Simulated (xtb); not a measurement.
xtb input (GFN2-xTB):

```bash
xtb mol.xyz --gfn 2 --ohess tight --chrg 0 --uhf 1
```
mol.xyz:
```
13

C     -1.52389633     0.13008970     0.18897758
C     -0.57240013    -1.14072159     0.05281990
C      0.60976572    -0.12555561     0.28483714
C     -0.30661087     0.98397483    -0.27397538
N      1.69337936    -0.49956435    -0.69457620
H     -1.82424980     0.34310596     1.22176175
H     -2.40211816     0.16197804    -0.46656140
H     -0.71590924    -1.86511085     0.81192360
H      0.93812515    -0.01872082     1.29382425
H     -0.16518003     1.93607275     0.20204693
H     -0.27282923     1.13515840    -1.41610507
H      2.16230787    -1.30367886    -0.48131514
H      2.41156126     0.23658499    -0.72683161
```

Output:

```
-----------------------------------------------------------
     |                   =====================                   |
     |                           x T B                           |
     |                   =====================                   |
     |                         S. Grimme                         |
     |          Mulliken Center for Theoretical Chemistry        |
     |                    University of Bonn                     |
      -----------------------------------------------------------

   xtb is free software: you can redistribute it and/or modify it under
   the terms of the GNU Lesser General Public License as published by
   the Free Software Foundation, either version 3 of the License, or
   (at your option) any later version.

   xtb is distributed in the hope that it will be useful,
   but WITHOUT ANY WARRANTY; without even the implied warranty of
   MERCHANTABILITY or FITNESS FOR A PARTICULAR PURPOSE.  See the
   GNU Lesser General Public License for more details.

   Cite this work as:
   * C. Bannwarth, E. Caldeweyher, S. Ehlert, A. Hansen, P. Pracht,
     J. Seibert, S. Spicher, S. Grimme, WIREs Comput. Mol. Sci., 2020, 11,
     e01493. DOI: 10.1002/wcms.1493

   for GFN2-xTB:
   * C. Bannwarth, S. Ehlert and S. Grimme., J. Chem. Theory Comput., 2019,
     15, 1652-1671. DOI: 10.1021/acs.jctc.8b01176
   for GFN1-xTB:
   * S. Grimme, C. Bannwarth, P. Shushkov, J. Chem. Theory Comput., 2017,
     13, 1989-2009. DOI: 10.1021/acs.jctc.7b00118
   for GFN0-xTB:
   * P. Pracht, E. Caldeweyher, S. Ehlert, S. Grimme, ChemRxiv, 2019, preprint.
     DOI: 10.26434/chemrxiv.8326202.v1
   for GFN-FF:
   * S. Spicher and S. Grimme, Angew. Chem. Int. Ed., 2020, 59, 15665-15673.
     DOI: 10.1002/anie.202004239

   for ALPB and GBSA implicit solvation:
   * S. Ehlert, M. Stahn, S. Spicher, S. Grimme, J. Chem. Theory Comput.,
     2021, 17, 4250-4261. DOI: 10.1021/acs.jctc.1c00471

   for ddCOSMO and CPCM-X implicit solvation:
   * M. Stahn, S. Ehlert, S. Grimme, J. Phys. Chem. A,
     2023, XX, XXXX-XXXX. DOI: 10.1021/acs.jpca.3c04382

   for DFT-D4:
   * E. Caldeweyher, C. Bannwarth and S. Grimme, J. Chem. Phys., 2017,
     147, 034112. DOI: 10.1063/1.4993215
   * E. Caldeweyher, S. Ehlert, A. Hansen, H. Neugebauer, S. Spicher,
     C. Bannwarth and S. Grimme, J. Chem. Phys., 2019, 150, 154122.
     DOI: 10.1063/1.5090222
   * E. Caldeweyher, J.-M. Mewes, S. Ehlert and S. Grimme, Phys. Chem. Chem. Phys.
     2020, 22, 8499-8512. DOI: 10.1039/D0CP00502A

   for sTDA-xTB:
   * S. Grimme and C. Bannwarth, J. Chem. Phys., 2016, 145, 054103.
     DOI: 10.1063/1.4959605

   in the mass-spec context:
   * V. Asgeirsson, C. Bauer and S. Grimme, Chem. Sci., 2017, 8, 4879.
[...]
     5   7 N       13   1 H                                       1.0146514

 * 4 distinct bonds (by element types)

   Z      Z             #   av. dist./Å        max./Å        min./Å
   1 H    6 C           6     1.0903458     1.1080504     1.0721680
   6 C    6 C           4     1.5149419     1.5502912     1.4844673
   1 H    7 N           2     1.0143351     1.0146514     1.0140188
   6 C    7 N           1     1.4562325     1.4562325     1.4562325

           -------------------------------------------------
          |               Frequency Printout                |
           -------------------------------------------------
 projected vibrational frequencies (cm⁻¹)
eigval :       -0.00    -0.00     0.00     0.00     0.00     0.00
eigval :      106.71   132.64   261.73   358.19   445.64   714.31
eigval :      776.69   877.31   917.17   969.13   984.97  1026.39
eigval :     1042.38  1063.06  1120.90  1153.43  1175.14  1213.90
eigval :     1220.62  1256.41  1262.27  1293.34  1443.05  1461.53
eigval :     1543.19  2719.51  2890.70  2930.89  3011.86  3041.56
eigval :     3137.51  3381.65  3417.17
Molecule has no symmetry elements
It seems to be the C1 point group
 reduced masses (amu)
   1: 10.12   2: 10.80   3: 10.12   4:  9.70   5: 10.48   6: 10.59   7:  5.46   8:  2.86
   9:  3.44  10:  8.87  11:  9.26  12:  9.46  13:  3.07  14:  5.38  15:  7.26  16:  3.29
  17:  5.67  18:  6.54  19:  4.31  20:  7.54  21:  3.83  22:  2.67  23:  8.68  24:  5.45
  25:  5.75  26:  7.49  27:  4.62  28:  7.36  29:  1.86  30:  2.15  31:  2.11  32:  1.70
  33:  1.99  34:  1.46  35:  1.77  36:  1.76  37:  1.86  38:  1.52  39:  2.07
 IR intensities (km·mol⁻¹)
   1:  0.11   2:  0.04   3:  0.29   4:  0.36   5:  0.20   6:  0.29   7:  6.59   8: 32.89
   9: 29.22  10: 11.01  11:  5.90  12:  1.03  13:  2.99  14:113.13  15: 13.29  16: 17.31
  17:  1.44  18: 10.14  19:  7.19  20: 27.77  21:  6.66  22:  2.19  23: 21.55  24:  3.14
  25:  7.16  26:  0.89  27: 18.92  28:  6.74  29:  1.91  30:  2.44  31: 26.30  32: 97.77
  33: 29.56  34: 49.47  35: 53.02  36: 25.35  37: 57.82  38:  7.90  39:  7.26
 Raman intensities (Ä⁴*amu⁻¹)
   1:  0.00   2:  0.00   3:  0.00   4:  0.00   5:  0.00   6:  0.00   7:  0.00   8:  0.00
   9:  0.00  10:  0.00  11:  0.00  12:  0.00  13:  0.00  14:  0.00  15:  0.00  16:  0.00
  17:  0.00  18:  0.00  19:  0.00  20:  0.00  21:  0.00  22:  0.00  23:  0.00  24:  0.00
  25:  0.00  26:  0.00  27:  0.00  28:  0.00  29:  0.00  30:  0.00  31:  0.00  32:  0.00
  33:  0.00  34:  0.00  35:  0.00  36:  0.00  37:  0.00  38:  0.00  39:  0.00
 output can be read by thermo (or use thermo option).
 writing <g98.out> molden fake output.
 recommended (thermochemical) frequency scaling factor: 1.0
           -------------------------------------------------
          |             Thermodynamic Functions             |
           -------------------------------------------------

c1  symmetry found (for desy threshold:  0.10E+00) used in thermo

          ...................................................
          :                      SETUP                      :
          :.................................................:
          :  # frequencies                          33      :
          :  # imaginary freq.                       0      :
          :  linear?                             false      :
          :  only rotor calc.                    false      :
          :  symmetry                               c1      :
          :  rotational number                       1      :
          :  scaling factor                  1.0000000      :
          :  rotor cutoff                   50.0000000 cm⁻¹ :
          :  imag. cutoff                  -20.0000000 cm⁻¹ :
          :.................................................:

    mode    ω/cm⁻¹     T·S(HO)/kcal·mol⁻¹    T·S(FR)/kcal·mol⁻¹   T·S(vib)
   ------------------------------------------------------------------------
       1    106.71    -0.99220 ( 95.40%)    -0.83150 (  4.60%)    -0.98481
       2    132.64    -0.86685 ( 98.02%)    -0.76716 (  1.98%)    -0.86487
       3    261.73    -0.49200 ( 99.87%)    -0.56599 (  0.13%)    -0.49210
   ------------------------------------------------------------------------

   temp. (K)  partition function   enthalpy   heat capacity  entropy
                                   cal/mol     cal/K/mol   cal/K/mol   J/K/mol
 298.15  VIB   11.7                 1950.765     14.618     11.396
         ROT  0.669E+05              888.752      2.981     25.061
         INT  0.781E+06             2839.517     17.599     36.458
         TR   0.568E+27             1481.254      4.968     38.642
         TOT                        4320.7713    22.5671    75.0998   314.2176

       T/K    H(0)-H(T)+PV         H(T)/Eh          T*S/Eh         G(T)/Eh
   ------------------------------------------------------------------------
    298.15    0.688559E-02    0.117037E+00    0.356823E-01    0.813549E-01
   ------------------------------------------------------------------------

         :::::::::::::::::::::::::::::::::::::::::::::::::::::
         ::                  THERMODYNAMIC                  ::
         :::::::::::::::::::::::::::::::::::::::::::::::::::::
         :: total free energy         -15.367569305577 Eh   ::
Note: The following floating-point exceptions are signalling: IEEE_UNDERFLOW_FLAG IEEE_DENORMAL
normal termination of xtb
         ::.................................................::
         :: total energy              -15.448924166830 Eh   ::
         :: zero point energy           0.110151612222 Eh   ::
         :: G(RRHO) w/o ZPVE           -0.028796750968 Eh   ::
         :: G(RRHO) contrib.            0.081354861254 Eh   ::
         :::::::::::::::::::::::::::::::::::::::::::::::::::::

optimized geometry written to: xtbopt.xyz

           -------------------------------------------------
          | TOTAL ENERGY              -15.448924166830 Eh   |
          | TOTAL ENTHALPY            -15.331886967222 Eh   |
          | TOTAL FREE ENERGY         -15.367569305577 Eh   |
          | GRADIENT NORM               0.000237292895 Eh/α |
          | HOMO-LUMO GAP               9.207088728360 eV   |
           -------------------------------------------------

------------------------------------------------------------------------
------------------------------------------------------------------------
 total:
 SCF:
 ANC optimizer:
 analytical hessian:
```
